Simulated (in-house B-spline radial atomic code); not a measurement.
Settings and results of a run for Cr3+ (an excited or competing configuration). Computed with a B-spline radial code for spherical atoms: scalar-relativistic (X2C) PBEsol, spin-polarised, spherical fractional occupations, Fermi nucleus of rms radius 3.6452 fm.

Command:
```bash
python run_scf.py task.json out
```
Settings (nuclear radius in fm, mass in u):
```
Z                24
configuration    [Ar] 3d2 4p1
hamiltonian      x2c
method           pbesol
spin_polarised   True
nucleus          fermi
rms_radius       3.6452
atomic_mass      51.9405
speed_of_light   137.035999084
```

Output (hartree, bohr):
```
 radial grid: 70 intervals, B-splines of order 8, outer radius 28.1081 bohr

 iter        energy (Eh)    residual
    1       -1036.754764    6.07e-01
    2       -1043.687783    3.90e-01
    3       -1046.453235    9.84e-02
    4       -1046.686168    2.19e-02
    5       -1046.694313    1.47e-02
    6       -1046.699206    1.11e-03
    7       -1046.699234    4.64e-05
    8       -1046.699234    6.69e-06
    9       -1046.699234    2.75e-07
   10       -1046.699234    7.98e-09

 total energy                     -1046.69923
 kinetic                            1058.8453
 electron-nucleus                  -2464.1494
 Hartree                             404.8073
 exchange-correlation                -46.2024

 orbital      occ     eigenvalue          <r>       <r^2>       <1/r>       <r^4>       r_max
 1s up      1.000      -217.5168    0.0633183  0.00540466     24.1413 7.55225e-05     0.04132
 1s down    1.000      -217.5147    0.0633176  0.00540452     24.1415 7.55174e-05     0.04132
 2s up      1.000       -26.3749     0.293392    0.101775     5.08413   0.0181644      0.2438
 2s down    1.000       -26.3340     0.293057    0.101527     5.09008   0.0180656      0.2437
 2p up      3.000       -22.4688     0.260211   0.0833756     4.94828   0.0142234      0.1978
 2p down    3.000       -22.4363     0.259846    0.083116     4.95351   0.0141231      0.1977
 3s up      1.000        -4.4989     0.877268    0.884473     1.61782     1.24028      0.7687
 3s down    1.000        -4.4008     0.878508    0.886868      1.6137     1.24726      0.7694
 3p up      3.000        -3.4280     0.920005    0.989628     1.49156     1.64961      0.7837
 3p down    3.000        -3.3306     0.921771    0.993348      1.4872     1.66265      0.7849
 3d up      2.000        -1.7695      1.03516     1.32028     1.22623      3.6393      0.7656
 4p up      1.000        -0.9633        2.604     7.64925    0.508787     86.3117       2.369
```

Time taken, with all properties: 0.22 s on 1 thread of Arm Neoverse N1, with other jobs on the host.
